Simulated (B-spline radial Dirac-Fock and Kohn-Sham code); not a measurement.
Auger decay of the 4s hole in Ra²⁺

System: radium as Ra²⁺, 1s2 2s2 2p6 3s2 3p6 3d10 4s2 4p6 4d10 4f14 5s2 5p6 5d10 6s2 6p6.

Method: independent-particle radiative and Coulomb Auger rates from relativistic LDA hole-state orbitals, with Dirac-Fock energies. Computed with an atomic code on a B-spline grid. Kinetic energies are configuration averages from the vacuum level; the two-hole energies are estimated from single-hole states.

```
transition  kinetic energy (eV)  width (meV)  share (%)
   N1-N3O1                26.92          850        6.2
   N1-N2O4                37.25         1270        9.2
   N1-N2O5                43.02         1990       14.5
   N1-N2P1                81.70          168        1.2
   N1-N3O2                85.80         1020        7.4
   N1-N2P2                100.7          133        1.0
   N1-N2P3                107.7          201        1.5
   N1-N3O3                126.8          986        7.2
   N1-N3O4                216.3          854        6.2
   N1-N3O5                222.5         1070        7.8
   N1-N3P1                261.0          152        1.1
   N1-N4O1                270.4          318        2.3
   N1-N3P2                279.8          151        1.1
   N1-N3P3                287.0          147        1.1
   N1-N5O1                303.7          445        3.2
   N1-N5O2                362.7          175        1.3
   N1-N5O3                403.5          140        1.0
   N1-N6N6                583.7          164        1.2
   N1-N6N7                590.7          315        2.3
   N1-N7N7                599.7          271        2.0
   N1-N6O1                624.8          371        2.7
   N1-N7O1                632.8          481        3.5
   N1-N6O3                724.4          216        1.6
   N1-N7O3                732.5          228        1.7
```

Coster-Kronig rates are the weakest part of this model and often come out 1.5 to 2.5 times too large. The listed channels hold 88 % of the non-radiative rate. Summed by principal shells, of 13.8 eV in all: NNO 79.8 %, NNP 9.4 %, NNN 8.3 %, NOO 2.1 %, NOP 0.4 %.
